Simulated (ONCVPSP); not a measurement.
## Configuration tests for Ra (ONCV)

ONCVPSP 4.0.1 input, shortened (lines: element, Z, core and valence counts, functional; n l f; lmax; l rc ep ncon nbas qcut; lloc lpopt rc5 dvloc0; l nproj debl; icmod fcfact rcfact), PBE, scalar-relativistic:

```
  Ra 88.00   14    2        4      upf
    1    0    2.00
    2    0    2.00
    2    1    6.00
    3    0    2.00
    3    1    6.00
    3    2   10.00
    4    0    2.00
    4    1    6.00
    4    2   10.00
    4    3   14.00
    5    0    2.00
    5    1    6.00
    5    2   10.00
    6    0    2.00
    6    1    6.00
    7    0    2.00
    2
    0    3.75    0.00    4    7    1.30
    1    2.40    0.00    4    7    3.00
    2    3.45    0.46    4    8    2.80
    4    3    2.20    0.00
    0    2    0.70
    1    2    3.60
    2    1    0.80
    3    4.50    1.55
```

In the d channel the program set the typed energies aside and used 0.050 Ha.

Energies are relative to the spin-unpolarised reference configuration 6p6 7s2; without spin polarisation the order of configurations can differ from experiment.

```tsv
valence configuration	charge	ΔE all-electron (eV)	error AE − PS (meV)
6p6 7s1.5	+0.5	2.169	-1.3
6p5 7s2	+1	20.798	-135
```

What are ΔE and the potential's error for 6p6 7s0?

ΔE = 15.593 eV all-electron; the error (AE − PS) is -54 meV.

What are ΔE and the potential's error for 6p6 7s1?

ΔE = 5.446 eV all-electron; the error (AE − PS) is -7.0 meV.

Levels in the configuration 6p5 7s2:

```json
{"level": "6p", "all-electron (eV)": "-25.240", "pseudo (eV)": "-25.482"}
{"level": "7s", "all-electron (eV)": "-9.012", "pseudo (eV)": "-8.950"}
```

Note: ghosts flagged at negative energy: s at -15.3 eV; no localised positive-energy state flagged. A true bound ghost makes a file unfit for plane-wave use.

Timing: the ONCVPSP run behind this needed 5.6 s of wall time on one thread (processor not recorded).
